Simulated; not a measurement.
Spin polarisation of the 6p2 shell in the astatine ion At3+. Start: [Hg] 6p(up 1, down 1); electrons of 6p are moved from spin down to spin up, other shells keep equal spins. All-electron calculation, scalar-relativistic Kohn-Sham, PBE, spin-polarised, spherical densities, finite nucleus; Fermi nuclear charge, rms radius of each element as measured or else 0.836 A^(1/3) + 0.57 fm. Program: a radial shooting solver on a logarithmic mesh with Libxc functionals.

moment (Bohr magnetons)  E - E(0) (eV)  e(6p up) (eV)  e(6p down) (eV)  6s down minus up (eV)  5d down minus up (eV)  5p down minus up (eV)
0                                0.000        -32.307          -32.307                  0.000                  0.000                  0.000
0.5                             -0.057        -32.526          -32.074                  0.398                  0.087                  0.037
1                               -0.226        -32.730          -31.827                  0.796                  0.175                  0.074
1.5                             -0.508        -32.919          -31.568                  1.193                  0.264                  0.112
2                               -0.901        -33.093          -31.293                  1.587                  0.356                  0.150

At moment 2 the spin-polarisation energy is -0.901 eV and the 6p exchange splitting 1.800 eV, that is 0.900 eV per Bohr magneton; E = -I m^2/4 would give I = 0.901 eV.

Timing: 5 timed runs behind this needed 0.32 to 0.33 s of wall time each (median 0.32 s), on one thread (processor not recorded).
